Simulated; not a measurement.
Values are calculated unless marked as measured or tabulated.
Trend from Ac to Lr: ionisation energy by Delta-SCF between NIST ground configurations, and size. Code: a radial shooting solver on a logarithmic mesh with Libxc functionals. Model: Dirac Kohn-Sham, PBE, spin-unpolarised, spherical densities, point nucleus; open shells are shared between the two j in proportion to 2j + 1.

| species | configuration | configuration of the ion | IE (eV) | NIST (eV) | kind | -e(HOMO) (eV) | outermost | <r> outermost (bohr) | r at 0.001 e/bohr^3 (bohr) |
|---|---|---|---|---|---|---|---|---|---|
| Ac | [Rn] 6d1 7s2 | [Rn] 7s2 | 5.109 | 5.380 | exp. | 2.101 (6d5/2) | 7s1/2 | 4.34 | 5.55 |
| Th | [Rn] 6d2 7s2 | [Rn] 6d1 7s2 | 6.188 | 6.307 | exp. | 2.878 (6d5/2) | 7s1/2 | 4.07 | 5.47 |
| Pa | [Rn] 5f2 6d1 7s2 | [Rn] 5f2 7s2 | 5.383 | 5.9 | semi-emp. | 1.946 (5f7/2) | 7s1/2 | 4.14 | 5.43 |
| U | [Rn] 5f3 6d1 7s2 | [Rn] 5f3 7s2 | 5.402 | 6.194 | exp. | 2.145 (6d5/2) | 7s1/2 | 4.07 | 5.37 |
| Np | [Rn] 5f4 6d1 7s2 | [Rn] 5f4 6d1 7s1 | 6.827 | 6.266 | exp. | 2.075 (6d5/2) | 7s1/2 | 4.00 | 5.33 |
| Pu | [Rn] 5f6 7s2 | [Rn] 5f6 7s1 | 6.349 | 6.026 | exp. | 1.463 (5f7/2) | 7s1/2 | 4.13 | 5.24 |
| Am | [Rn] 5f7 7s2 | [Rn] 5f7 7s1 | 6.413 | 5.974 | exp. | 1.944 (5f7/2) | 7s1/2 | 4.08 | 5.19 |
| Cm | [Rn] 5f7 6d1 7s2 | [Rn] 5f7 7s2 | 5.217 | 5.992 | exp. | 1.805 (6d5/2) | 7s1/2 | 3.83 | 5.22 |
| Bk | [Rn] 5f9 7s2 | [Rn] 5f9 7s1 | 6.547 | 6.198 | exp. | 2.833 (5f7/2) | 7s1/2 | 3.98 | 5.12 |
| Cf | [Rn] 5f10 7s2 | [Rn] 5f10 7s1 | 6.616 | 6.282 | exp. | 3.238 (5f7/2) | 7s1/2 | 3.94 | 5.08 |
| Es | [Rn] 5f11 7s2 | [Rn] 5f11 7s1 | 6.687 | 6.368 | exp. | 3.616 (5f7/2) | 7s1/2 | 3.89 | 5.05 |
| Fm | [Rn] 5f12 7s2 | [Rn] 5f12 7s1 | 6.760 | 6.5 | semi-emp. | 3.967 (5f7/2) | 7s1/2 | 3.85 | 5.01 |
| Md | [Rn] 5f13 7s2 | [Rn] 5f13 7s1 | 6.835 | 6.6 | semi-emp. | 4.107 (7s1/2) | 7s1/2 | 3.80 | 4.98 |
| No | [Rn] 5f14 7s2 | [Rn] 5f14 7s1 | 6.913 | 6.626 | exp. | 4.150 (7s1/2) | 7s1/2 | 3.76 | 4.95 |
| Lr | [Rn] 5f14 7s2 7p1 | [Rn] 5f14 7s2 | 4.007 | 4.96 | exp. | 1.647 (7p3/2) | 7p3/2 | 5.55 | 5.25 |

Reference values: NIST Atomic Spectra Database (exp. = measured, semi-emp. = semi-empirical, theory = theoretical value adopted there). Spin polarisation and multiplet splitting are left out, so open shells lie too high by an amount that depends on their filling. Sharing an open shell by 2j + 1 raises it above the true ground level by a part of the spin-orbit splitting, which enters the differences from NIST.

Beside tabulated values, note that spin-unpolarised runs miss the spin-polarisation part of the exchange energy of open shells.

Timing: 30 timed runs behind this took 0.21 to 0.26 s of wall time each (median 0.23 s), on one thread (processor not recorded).
